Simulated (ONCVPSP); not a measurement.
# Pa (Z = 91): ONCV pseudisation with PBE, scalar-relativistic reference atom.

| Property | Result |
| --- | --- |
| Element | protactinium (Pa) |
| Generator | ONCVPSP 4.0.1 |
| Type | optimised norm-conserving Vanderbilt (ONCV) |
| Functional | PBE |
| Relativity | scalar-relativistic |
| Frozen core | [Xe] 4f14 5d10 |
| Valence charge | 13 |
| Reference configuration | 5f2 6s2 6p6 6d1 7s1.5 (charge +0.5) |
| Partial waves | 6s+7s: rc 2.10 bohr, ncon 5, nbas 8, qcut 4.5 1/bohr, 2 projectors; 6p: rc 1.90 bohr, ncon 5, nbas 8, qcut 3.5 1/bohr, 2 projectors, debl 2.3 Ha; 6d: rc 4.00 bohr, ncon 4, nbas 8, qcut 4.4 1/bohr, 2 projectors, debl 2.1 Ha; 5f: rc 1.70 bohr, ncon 4, nbas 9, qcut 9.6 1/bohr, 3 projectors, debl 1.2 Ha |
| Local potential | polynomial inside 1.50 bohr (lpopt 2, dvloc0 6 Ha) |
| Core correction | Teter function, fcfact 2.25, rcfact 1.4 |

All-electron outer shells of the reference configuration (PBE, scalar-relativistic, ld1.x):

```json
{"shell": "5d", "level (eV)": "-95.94", "outermost node (bohr)": "0.43", "outermost maximum (bohr)": "0.82"}
{"shell": "6s", "level (eV)": "-48.52", "outermost node (bohr)": "0.80", "outermost maximum (bohr)": "1.39"}
{"shell": "6p", "level (eV)": "-25.25", "outermost node (bohr)": "0.91", "outermost maximum (bohr)": "1.65"}
{"shell": "7s", "level (eV)": "-6.57", "outermost node (bohr)": "1.79", "outermost maximum (bohr)": "3.50"}
{"shell": "5f", "level (eV)": "-5.18", "outermost node (bohr)": "0.45", "outermost maximum (bohr)": "1.11"}
{"shell": "6d", "level (eV)": "-4.98", "outermost node (bohr)": "1.10", "outermost maximum (bohr)": "2.43"}
```

Calculated quality:

```json
{
 "Cutoffs needed": "43 Ha and 52 Ha (the cutoffs (Ha) at which the residual kinetic energy of the hardest occupied pseudo-wave falls to 1 and 0.1 mHa per electron)",
 "Ghost test": "no bound ghost flagged; GHOST(+) flagged for s at 197.7 eV",
 "Largest excitation error": "-8.2 meV (all-electron minus pseudo) for 5f2 6s2 6p6 6d1 7s0, out of 4 test configurations",
 "rms error of d²Exc/dni dnj": "5.59 mHa without and 2.34 mHa with the model core"
}
```

Generation and tests took about 11 s on one core of a shared server CPU.
